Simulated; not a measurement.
Question: The mean radii <r> (bohr) of the occupied orbitals of an atom or ion are listed with their occupations. Method: scalar-relativistic Kohn-Sham, PBEsol, spin-polarised, spherical densities, finite nucleus; Fermi nuclear charge, rms radius of each element as measured or else 0.836 A^(1/3) + 0.57 fm; computed with a radial shooting solver on a logarithmic mesh with Libxc functionals.

orbital  occ.      <r>
1s down     1  0.01505
1s up       1  0.01505
2s up       1  0.06326
2s down     1  0.06326
2p up       3  0.05799
2p down     3  0.05799
3s up       1   0.1630
3s down     1   0.1629
3p up       3   0.1656
3p down     3   0.1656
3d up       5   0.1502
3d down     5   0.1501
4s up       1   0.3504
4s down     1   0.3506
4p up       3   0.3718
4p down     3   0.3721
4d up       5   0.3819
4d down     5   0.3823
4f up       7   0.3716
4f down     4   0.3723

Name the element and its charge. Open shells, if any, are filled with parallel spins first.

Answer: Z = 86, radon, charge +29: Rn29+ in [Kr] 4d10 4f11. The 1s radius gives Z: for a bare nucleus <r> = (2 gamma + 1)/(2Z) with gamma = sqrt(1 - (Z/c)^2), 0.01487 bohr for Z = 86, and screening makes it slightly larger (0.01505 here). The occupations add up to 57, and the charge is Z minus that.

The run behind this took 0.19 s (wall time) on one thread (processor not recorded).
